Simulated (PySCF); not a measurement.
Mean harmonic wavenumber (cm⁻¹) of eight compounds of closed-shell metals: PBE-D3(BJ) beside PBE0-D3(BJ), computed with PySCF for isolated molecules in the bases named; differences from unrounded values. The eight are the first of their class met in an unordered collection, after screening for sound electronic states; none was chosen by its value. Each level has its own optimised geometry.

| molecule | basis | PBE0-D3(BJ) | PBE-D3(BJ) | difference |
|---|---|---|---|---|
| AlClH4O2SSi, SMILES [OH][Al]([OH])[S][SiH2]Cl | def2-SVP | 900 | 867 | -33 |
| CH7AlO2Si, SMILES C[SiH2][Al]([OH])[OH] | def2-SVP | 1187 | 1148 | -39 |
| Ga(F)2(OH)(NH3) (F2GaH4NO), SMILES N.[F][Ga]([OH])[F] (of its parts, which are bonded in the computed structure), neutral, multiplicity 1 | def2-SVP | 1182 | 1139 | -43 |
| Ga(H)2(nPr) (C₃H₉Ga), SMILES CC[CH2][GaH2] | def2-SVP | 1408 | 1363 | -45 |
| Al(Et)(OH)(NH2) (C₂H₈AlNO), SMILES C[CH2][Al]([NH2])[OH] | def2-SVP | 1383 | 1338 | -45 |
| Ga(OH)2(SeH) (GaH3O2Se), SMILES [SeH][Ga]([OH])[OH] | def2-SVP | 1037 | 994 | -43 |
| FGaH4N2, SMILES [F][Ga]([NH2])[NH2] | def2-SVP | 1280 | 1245 | -35 |
| Al(F)2(Cl)(SH2) (AlClF₂H₂S), SMILES S.[F][Al]([Cl])[F] (of its parts, which are bonded in the computed structure), neutral, multiplicity 1 | def2-SVP | 734 | 706 | -29 |

PBE-D3(BJ) lies below PBE0-D3(BJ) in 8 and above it in 0 of the eight; the mean signed difference is -39 and the largest -45 cm⁻¹.
